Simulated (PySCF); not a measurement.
The aim was a calculation of C₄H₁₁O₂Sn (SMILES CCC[CH2][Sn]([OH])[OH]), doublet (typed; the unrestricted solution is spin-contaminated), at a GFN2-xTB geometry (such geometries of metal compounds can be far from the true shape) (the spin is typed, not shown lowest) (all electrons, no relativity) with HF/STO-3G (PySCF).

Input for PySCF:
```python
from pyscf import gto, scf

mol = gto.Mole()
mol.atom = '''
Sn    0.15498834    0.58668130    1.09221065
C    -0.18159615   -0.28103511   -1.30622943
C     0.79056007   -1.35186222   -1.65870720
C     0.40734802   -2.05320072   -2.98037972
C     0.50481408   -1.12829693   -4.18578975
H    -1.20481235   -0.61130894   -1.17630138
H    -0.09774279    0.64468135   -1.85913199
Hh     1.79812903   -0.94273068   -1.76154653
H     0.80303779   -2.11729564   -0.87756553
H     1.08105954   -2.90166149   -3.11974155
H    -0.60919303   -2.44089245   -2.89492110
H     1.50073134   -0.69643982   -4.25832705
H    -0.21856745   -0.32045357   -4.11564389
H     0.30667585   -1.68418088   -5.09945805
O    -1.28350230    2.05105287    1.12084977
H    -2.01994372    1.90244478    1.71076029
O    -0.92167345   -0.76094089    2.26361104
H    -0.57414180   -1.60075401    2.55229480
'''
mol.basis = 'sto-3g'
mol.charge = 0
mol.spin = 1
mol.verbose = 3
mol.build()

mf = scf.UHF(mol)
mf.kernel()
mf.analyze()
```

Output, abridged:

```
Traceback (most recent call last):
  File "input.py", line 28, in <module>
  File "site-packages/pyscf/gto/mole.py", line 2558, in build
  File "site-packages/pyscf/gto/mole.py", line 394, in format_atom
  File "site-packages/pyscf/gto/mole.py", line 394, in <listcomp>
  File "site-packages/pyscf/gto/mole.py", line 373, in str2atm
  File "site-packages/pyscf/data/elements.py", line 1218, in _atom_symbol
RuntimeError: Unsupported atom symbol HH
```

Q: What went wrong, and how is it mended?

A: The element symbol of atom 8 was typed as Hh. The run stops with an error: `RuntimeError: Unsupported atom symbol HH`. Mend: type H.
```diff
 mol.atom = '''
-Sn    0.15498834    0.58668130    1.09221065
-C    -0.18159615   -0.28103511   -1.30622943
-C     0.79056007   -1.35186222   -1.65870720
-C     0.40734802   -2.05320072   -2.98037972
-C     0.50481408   -1.12829693   -4.18578975
-H    -1.20481235   -0.61130894   -1.17630138
-H    -0.09774279    0.64468135   -1.85913199
-Hh     1.79812903   -0.94273068   -1.76154653
-H     0.80303779   -2.11729564   -0.87756553
-H     1.08105954   -2.90166149   -3.11974155
-H    -0.60919303   -2.44089245   -2.89492110
-H     1.50073134   -0.69643982   -4.25832705
-H    -0.21856745   -0.32045357   -4.11564389
-H     0.30667585   -1.68418088   -5.09945805
-O    -1.28350230    2.05105287    1.12084977
-H    -2.01994372    1.90244478    1.71076029
-O    -0.92167345   -0.76094089    2.26361104
-H    -0.57414180   -1.60075401    2.55229480
+    Sn    0.154988    0.586681    1.092211
+    C    -0.181596   -0.281035   -1.306229
+    C     0.790560   -1.351862   -1.658707
+    C     0.407348   -2.053201   -2.980380
+    C     0.504814   -1.128297   -4.185790
+    H    -1.204812   -0.611309   -1.176301
+    H    -0.097743    0.644681   -1.859132
+    H     1.798129   -0.942731   -1.761547
+    H     0.803038   -2.117296   -0.877566
+    H     1.081060   -2.901661   -3.119742
+    H    -0.609193   -2.440892   -2.894921
+    H     1.500731   -0.696440   -4.258327
+    H    -0.218567   -0.320454   -4.115644
+    H     0.306676   -1.684181   -5.099458
+    O    -1.283502    2.051053    1.120850
+    H    -2.019944    1.902445    1.710760
+    O    -0.921673   -0.760941    2.263611
+    H    -0.574142   -1.600754    2.552295
 '''
```
The mended run converges to -6266.95050 Eh.
